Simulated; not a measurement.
Cartesian coordinates (Å):
```xyz
4

In     0.0000     0.0000     0.0000
H     -0.5479     1.6319    -0.0144
H     -1.1389    -1.2906    -0.0296
H      1.6868    -0.3413     0.0440
```
Charge +1, spin multiplicity 2. The unrestricted Hartree–Fock reference is spin-contaminated (⟨S²⟩ = 0.87, above the value for a pure doublet), which affects the split between HF and correlation energy, and the T1 diagnostic.

These are frozen-core CCSD(T)/def2-TZVPP // r2SCAN-D4/def2-TZVP values and carry that method's errors. The geometry is that of the parent before the electron was removed.

```json
{
 "HF energy": "-190.54817 Ha",
 "MP2 correlation energy": "-0.27688 Ha"
}
```

Estimate the CCSD correlation energy, the (T) correction, the total energy and the T1 diagnostic.


```
Item                             Value
-----------------------  -------------
CCSD correlation energy    -0.29073 Ha
(T) correction             -0.00754 Ha
CCSD(T) total energy     -190.84643 Ha
T1 diagnostic                    0.024
```
